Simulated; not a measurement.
Problem. These are the eigenvalues of the occupied orbitals of an atom or ion with whole-number occupations (hartree). All-electron calculation, Dirac Kohn-Sham, relativistic LDA (MacDonald-Vosko exchange, VWN5 correlation), spin-unpolarised, spherical densities, finite nucleus; Fermi nuclear charge, rms radius of each element as measured or else 0.836 A^(1/3) + 0.57 fm. Program: a radial shooting solver on a logarithmic mesh with Libxc functionals.

| orbital | eigenvalue |
|---|---|
| 1s1/2 | -8069.541 |
| 2s1/2 | -1690.469 |
| 2p1/2 | -1656.512 |
| 2p3/2 | -1125.498 |
| 3s1/2 | -464.2890 |
| 3p1/2 | -446.0446 |
| 3p3/2 | -316.1541 |
| 3d3/2 | -286.0944 |
| 3d5/2 | -265.3646 |
| 4s1/2 | -141.1967 |
| 4p1/2 | -131.8195 |
| 4p3/2 | -94.06843 |
| 4d3/2 | -79.19110 |
| 4d5/2 | -73.44074 |
| 4f5/2 | -53.89693 |
| 4f7/2 | -52.16619 |
| 5s1/2 | -43.55433 |
| 5p1/2 | -39.16450 |
| 5p3/2 | -27.81640 |
| 5d3/2 | -21.33678 |
| 5d5/2 | -19.77775 |
| 6s1/2 | -13.92585 |
| 6p1/2 | -12.16443 |
| 5f5/2 | -11.93342 |
| 5f7/2 | -11.56209 |
| 6p3/2 | -9.26578 |
| 6d3/2 | -6.98408 |
| 6d5/2 | -6.65485 |

Which element is it, and in what charge state? The configuration may be excited.

Solution. Z = 118, oganesson, charge +11: Og11+ in [Rn] 5f(5/2: 6, 7/2: 7) 6d(3/2: 4, 5/2: 4). The list shows which subshells hold electrons but not how many an open one holds; the 1s level, -8069.5 hartree, gives Z - s = 127.0 by -(Z - s)^2/2, which with screening and relativity narrows Z to a few neighbours, and the depths of the outer levels then fix element, charge and occupations together.

Cost: the calculation behind this needed 0.21 s of wall time on one thread (processor not recorded).
